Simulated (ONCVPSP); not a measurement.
# Logarithmic derivatives: plutonium (Pu), ONCV

* Element: plutonium
* Generator: ONCVPSP 4.0.1
* Type: optimised norm-conserving Vanderbilt (ONCV)
* Functional: LDA (Perdew-Wang 92)
* Relativity: fully relativistic
* Frozen core: [Xe] 4f14 5d10
* Valence charge: 16
* Reference configuration: 5f6 6s2 6p6 6d0.5 7s1.5
* Partial waves: 6s+7s: rc 2.70 bohr, ncon 4, nbas 8, qcut 4.9 1/bohr, 2 projectors; 6p: rc 3.00 bohr, ncon 4, nbas 7, qcut 4.4 1/bohr, 2 projectors, debl 0.9 Ha; 6d: rc 4.00 bohr, ncon 4, nbas 9, qcut 4.7 1/bohr, 3 projectors, debl 0.9 Ha; 5f: rc 1.15 bohr, ncon 5, nbas 8, qcut 10.8 1/bohr, 2 projectors, debl 2 Ha
* Local potential: polynomial inside 0.75 bohr (lpopt 5, dvloc0 0 Ha)
* Core correction: Teter function, fcfact 5.5, rcfact 1.75

Open shells are filled in proportion to 2j + 1.

The phase is arctan(r·R′/R) of the radial function R(r), unwrapped; energies in Ha, scanned from -3 to 5 Ha. A pole is an energy at which the radial function vanishes at the test radius. The pseudo phase is shifted by a multiple of π to meet the all-electron one at the reference energy, and phase errors are pseudo minus all-electron; the curves can meet again beyond the range given. Levels narrower than the energy grid can be missing from the lists of poles.

```
channel  radius (bohr)  reference energy (Ha)  poles, all-electron       poles, pseudo  unbroken range about the reference energy with phases within 0.05 rad  phase error 1 Ha above the reference energy (rad)
      s           2.75                  -0.15          -1.74, 1.81  -1.74, -1.13, 1.82                                                            -1.1 to 3.7                                             +0.001
   p3/2           3.04                  -0.73          -0.60, 2.17   -0.60, 1.97, 2.87                                                              below 2.1                                             -0.000
   p1/2           3.04                  -1.10          -1.04, 1.68   -1.04, 1.65, 3.82                                                              below 2.4                                             -0.000
   d5/2           4.05                  -0.05     0.13, 1.52, 3.80    0.13, 1.52, 3.79                                                              below 4.8                                             +0.000
   d3/2           4.05                  -0.06     0.09, 1.46, 3.71    0.09, 1.46, 3.72                                                              below 4.8                                             +0.000
   f7/2           1.17                  -0.05                 3.73                3.73                                                        the whole range                                             +0.000
   f5/2           1.17                  -0.09                 3.56                3.56                                                        the whole range                                             +0.000
```

Note: ghosts flagged at negative energy: s at -715.2 eV, s at -30.6 eV, p3/2 at -451.4 eV, d5/2 at -160.1 eV, p1/2 at -379.9 eV and 1 more; GHOST(+) flagged for p3/2 at 68.5 eV. A true bound ghost makes a file unfit for plane-wave use.

Phases in the f7/2 channel:

| E (Ha) | all-electron | pseudo |
| --- | --- | --- |
| -2.98 | 0.847 | 0.846 |
| -2.54 | 0.709 | 0.709 |
| -2.10 | 0.511 | 0.510 |
| -1.66 | 0.227 | 0.227 |
| -1.22 | -0.138 | -0.138 |
| -0.78 | -0.509 | -0.509 |
| -0.34 | -0.807 | -0.807 |
| 0.10 | -1.018 | -1.018 |
| 0.54 | -1.164 | -1.164 |
| 0.98 | -1.269 | -1.269 |
| 1.42 | -1.347 | -1.347 |
| 1.86 | -1.407 | -1.407 |
| 2.30 | -1.456 | -1.456 |
| 2.74 | -1.497 | -1.497 |
| 3.18 | -1.532 | -1.532 |
| 3.62 | -1.563 | -1.563 |
| 4.06 | -1.592 | -1.592 |
| 4.50 | -1.619 | -1.619 |
| 4.94 | -1.645 | -1.646 |

The phases are scanned on a grid, which can step over a narrow ghost, so a range of agreement may be shorter than given.

The ONCVPSP run behind this took 12 s on one thread (processor not recorded). The command was `oncvpspr.x < Pu.dat > Pu.out`.
